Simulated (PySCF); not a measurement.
Geometry (Å), atoms numbered from 1 in this order:
```xyz
13

Ni   -0.568    0.029   -0.394
As   -0.481   -0.060    1.892
H     0.216   -1.184    2.643
H    -1.760   -0.137    2.707
H     0.138    1.047    2.732
As    1.623    0.009   -1.046
H     2.557   -1.147   -0.726
H     2.619    1.084   -0.641
H     1.977    0.056   -2.522
C    -1.304    1.552   -0.903
O    -1.809    2.512   -1.272
C    -1.333   -1.442   -1.007
O    -1.844   -2.371   -1.441
```

Geometry: PBE0-D3(BJ)/def2-SVP; GIAO shifts from PySCF, gas phase, non-relativistic, averaged over equivalent atoms.

At PBE0/pcSseg-1 (pcSseg-2 on Ni) (253 basis functions, 62 s wall time on 1 thread of an AMD EPYC 9B45, shared host):
```csv
atoms,δ (ppm)
Ni1,-160.0
As2/As6,195.3
H3/H4/H5/H7/H8/H9,3.61
C10/C12,208.4
O11/O13,399.1
```

Shifts are taken against calculated references (same method and geometry level): ⁶¹Ni (-1777.90 ppm) against Ni(CO)4; ⁷⁵As (1910.42 ppm) against AsH3; ¹H (31.27 ppm), ¹³C (184.41 ppm) against TMS; ¹⁷O (334.56 ppm) vs H2O.

**Question.** Estimate the result of repeating the calculation with B3LYP/pcSseg-1 (pcSseg-2 on Ni).

**Answer.** 
| atoms | δ at B3LYP/pcSseg-1 (pcSseg-2 on Ni) | change |
| --- | --- | --- |
| Ni1 | -146.0 | +14.0 |
| As2/As6 | 197.2 | +1.9 |
| H3/H4/H5/H7/H8/H9 | 3.56 | -0.05 |
| C10/C12 | 207.1 | -1.3 |
| O11/O13 | 399.3 | +0.2 |

δ = σ(ref) − σ, references computed at the same level: ⁶¹Ni (-1761.96 ppm) vs Ni(CO)4; ⁷⁵As (1863.78 ppm) against AsH3; ¹H (31.38 ppm), ¹³C (179.24 ppm) vs TMS; ¹⁷O (334.04 ppm) vs H2O.

The largest change is at Ni1 (Ni bonded to 2 C, 2 As). Cost: 253 basis functions, 40 s wall time on 1 thread of an AMD EPYC 9B45, shared host.

Relativistic effects, spin–orbit coupling among them, are left out; they matter for As and for the light atoms bonded to it. Unscaled 17O shifts of doubly bonded oxygen tend to come out too high, by tens of ppm or more. Experimental scales use liquid or dissolved standards, which lie at an offset from isolated H2O (liquid H2O: subtract about 36 ppm).
